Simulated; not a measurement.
Rn XXI, 66 electrons, occupied as [Kr] 4d10 4f14 5s2 5p4. Calculated with a radial shooting solver on a logarithmic mesh with Libxc functionals: scalar-relativistic Kohn-Sham, PBE, spin-polarised, spherical densities, finite nucleus; open shells are filled with parallel spins first (spin-orbit coupling, left out, can overturn this in heavy ions); Fermi nuclear charge, rms radius 5.6915 fm.

Unscreened Slater integrals over Kohn-Sham orbitals (cm^-1). They are taken over the spin-up orbitals.

integral,value
"F0(5p,5p)",250330
"F2(5p,5p)",135910
"F0(5p,5s)",260490
"G1(5p,5s)",175640
"F0(5p,4f)",304860
"F2(5p,4f)",100520
"G2(5p,4f)",32995
"G4(5p,4f)",30135
"F0(5s,5s)",272710
"F0(5s,4f)",326480
"G3(5s,4f)",40250
"F0(4f,4f)",502480
"F2(4f,4f)",257650
"F4(4f,4f)",165980
"F6(4f,4f)",120740

Derived for the open shells (J is the average intra-shell exchange parameter used in DFT+U). 5p: J = F2/5 = 27180 cm^-1.

The run behind this needed 0.24 s of wall time on one thread (processor not recorded).
